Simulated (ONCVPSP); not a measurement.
Which setting gave this result? (uranium (U), ONCV)

Base potential:

uranium, optimised norm-conserving Vanderbilt (ONCV), made with ONCVPSP 4.0.1 (revPBE, scalar-relativistic). Core [Xe] 4f14 5d10, reference 5f3 6s2 6p6 6d1 7s2. Waves: 6s+7s: rc 2.35 bohr, ncon 4, nbas 7, qcut 5.2 1/bohr, 2 projectors; 6p: rc 2.05 bohr, ncon 4, nbas 9, qcut 3.5 1/bohr, 2 projectors, debl 3.2 Ha; 6d: rc 3.10 bohr, ncon 4, nbas 8, qcut 3.7 1/bohr, 1 projector; 5f: rc 1.40 bohr, ncon 4, nbas 7, qcut 7.3 1/bohr, local. Local part: the f channel. Core correction: Teter function, parameters optimised by the program.

Cutoffs, loose and tight: the cutoffs (Ha) at which the residual kinetic energy of the hardest occupied pseudo-wave falls to 1 and 0.1 mHa per electron. They do not see the model core or the augmentation charge, which bear on the density cutoff. Test errors are all-electron minus pseudo excitation energies from the reference, over the configurations 5f3 6s2 6p6 6d1 7s1; 5f3 6s2 6p6 6d1 7s0; 5f3 6s2 6p6 6d0 7s0; 5f4 6s2 6p6 6d0 7s2; variants that change the core or the reference have their own tests.

Only the scale of all radii but the core radius (base = 1) is moved (1 further runs of the sweep failed or gave no value and are left out):

| scale of all radii but the core radius (base = 1) | cutoff, loose | cutoff, tight | bound ghosts | largest test error (meV) |
| --- | --- | --- | --- | --- |
| 0.88 | 126 Ha | 145 Ha | s, p, d | 4 of 4 tests not solved or not reliable |
| 1 | 99 Ha | 116 Ha | s, p | -7.9 over the solved tests; 2 of 4 tests not solved or not reliable |
| 1.18 | 65 Ha | 77 Ha | s | -57 over the solved tests; 1 of 4 tests not solved or not reliable |
| 1.29 | 40 Ha | 63 Ha | s | -51 over the solved tests; 1 of 4 tests not solved or not reliable |

Q: One more run gave cutoff, loose: 80 Ha; cutoff, tight: 93 Ha; bound ghosts: s; largest test error (meV): -67 over the solved tests; 1 of 4 tests not solved or not reliable. Which value of the scale of all radii but the core radius (base = 1) was used?

A: 1.1. The loose cutoff moves one way along this sweep, from 126 Ha at 0.88 to 40 Ha at 1.29, which places the run between 1 and 1.18.

Time and hardware: 6 timed runs behind this took 11 to 13 s of wall time each (median 13 s), on one thread (processor not recorded).
